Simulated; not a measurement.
Isolated molecules relaxed with PBE0-D4/def2-TZVP; ΔE leaves out vibrations. CCSD(T)/CBS is the MP2 limit (def2-TZVPP, def2-QZVPP) plus CCSD(T) − MP2 in def2-TZVPP, frozen cores. For Ga outer-core shells are correlated without core-valence functions, which leaves a few kJ/mol of doubt a bond. Scalar relativity is left out up to krypton. Each species was taken in one conformer, which may not be the lowest.

Consider the ligand exchange at the Si–C bond: `[SiH3][CH2][GaH][Cl]` + `[OH][Al]([OH])[F]` → `[OH][Al]([F])[O][SiH3]` + `[CH3][GaH][Cl]`.

```json
{"species": "`[SiH3][CH2][GaH][Cl]`", "HF/def2-TZVPP energy (Eh)": "-2713.14365"}
{"species": "`[OH][Al]([OH])[F]`", "HF/def2-TZVPP energy (Eh)": "-492.57711"}
{"species": "`[OH][Al]([F])[O][SiH3]`", "HF/def2-TZVPP energy (Eh)": "-782.73603"}
{"species": "`[CH3][GaH][Cl]`", "HF/def2-TZVPP energy (Eh)": "-2423.03332"}
```

(1) Work out ΔE.

Largest T1 diagnostic among the species: 0.012.

Answers

(1) ΔE = (-782.73603) + (-2423.03332) − (-2713.14365) − (-492.57711) = -0.04859 Eh = -30.5 kcal/mol. CCSD(T)/CBS gives -23.6 kcal/mol.

From PBE to PBE0 (25 % exact exchange), in def2-TZVPP and without D4, ΔE moves by −1.3 kcal/mol. In def2-TZVPP, CCSD(T) changes the Hartree–Fock value by +6.7 kcal/mol (the triples alone add +1.0 kcal/mol) and MP2 changes it by +6.8 kcal/mol.

Wall times of runs on species here (6 to 10 atoms): PBE0-D4/def2-TZVPP single point (4 runs), 2.1 to 4.2 s each; PBE0-D4/def2-TZVP vibrational analysis (4 runs), 74 s to 2.8 min each. They ran on 2 to 4 threads of Arm Neoverse V2 or Intel Xeon Platinum 8581C (where recorded). Some hosts were shared, so the times are rough. The program was a development build.
